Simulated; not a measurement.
Reactions of C$_{4}$H$_{2}$Cl$_{2}$Sn (`C#[C][Sn]([Cl])([Cl])[C]#C`).

Program: an electronic-structure code. Geometries: PBE0-D4/def2-TZVP. ΔE: electronic, gas phase. CCSD(T)/CBS is the MP2 limit (def2-TZVPP, def2-QZVPP) plus CCSD(T) − MP2 in def2-TZVPP, frozen cores. This one scheme is used for every species, atoms too. For atomizations the MP2-based limit and the directly extrapolated one differ by several kJ/mol either way, and by 10 to 25 for some Ge, Se and Sn compounds, so smaller differences from it don't rank the levels. No spin–orbit coupling; open shells (•) take unrestricted orbitals. Spin–orbit coupling would lower the free atoms: a little for C, Cl; strongly for Sn. Elements past krypton have def2 core potentials. For Ge, In, Sn outer-core shells are correlated without core-valence functions, so the limit isn't a true one: a few kJ/mol of doubt a bond, and 10 to 20 or more in all where bonds break to atoms. Scalar relativity is left out up to krypton. Each species was taken in one conformer, which may not be the lowest.

Order these by ΔE at CCSD(T)/CBS, lowest first. (Estimate.)
A. `C#[C][Sn]([Cl])([Cl])[C]#C` + `[OH][Al]([OH])[Cl]` → `C#[C][Sn]([Cl])([Cl])[Cl]` + `C#[C][Al]([OH])[OH]`
B. `C#[C][Sn]([Cl])([Cl])[C]#C` + `[CH3][In]([OH])[F]` → `C#[C][SnH]([Cl])[Cl]` + `C#C[O][In]([CH3])[F]`
C. `C#[C][Sn]([Cl])([Cl])[C]#C` + HCl → `C#[C][Sn]([Cl])([Cl])[Cl]` + `C#C`
D. `C#[C][Sn]([Cl])([Cl])[C]#C` + `[CH3][AlH][OH]` → `C#C[O][AlH][CH3]` + `C#[C][SnH]([Cl])[Cl]`
E. `C#[C][Sn]([Cl])([Cl])[C]#C` + `[NH2][SnH3]` → `C#C[NH][SnH3]` + `C#[C][SnH]([Cl])[Cl]`
F. `C#[C][Sn]([Cl])([Cl])[C]#C` → 4 C• + 2 Cl• + 2 H• + Sn•
G. `C#[C][Sn]([Cl])([Cl])[C]#C` + `[SiH3][GeH3]` → `C#[C][GeH2][SiH3]` + `C#[C][SnH]([Cl])[Cl]`
H. `C#[C][Sn]([Cl])([Cl])[C]#C` → `[Cl][Sn][Cl]` + `C#CC#C`

C (-67.5 kJ/mol), H (-11.0 kJ/mol), G (-2.3 kJ/mol), A (+29.0 kJ/mol), E (+60.0 kJ/mol), B (+87.9 kJ/mol), D (+98.7 kJ/mol), F (+3684.4 kJ/mol).

Largest T1 diagnostic: 0.016, for `C#C[O][In]([CH3])[F]`.

Wall-clock times of runs on species here (2 to 10 atoms): PBE0-D4/def2-TZVPP single point (17 runs), 0.2 to 5.5 s each; PBE0-D4/def2-TZVP relaxation (17 runs), 0.65 s to 2.5 min each; MP2/def2-QZVPP single point (13 runs), 4.6 to 32 s each; PBE0-D4/def2-TZVP vibrational analysis (16 runs), 1.5 s to 4.2 min each. They ran on 2 to 4 threads of various AMD EPYC, Arm Neoverse and Intel Xeon processors (where recorded). Some hosts were shared with other jobs. The program was a development build.
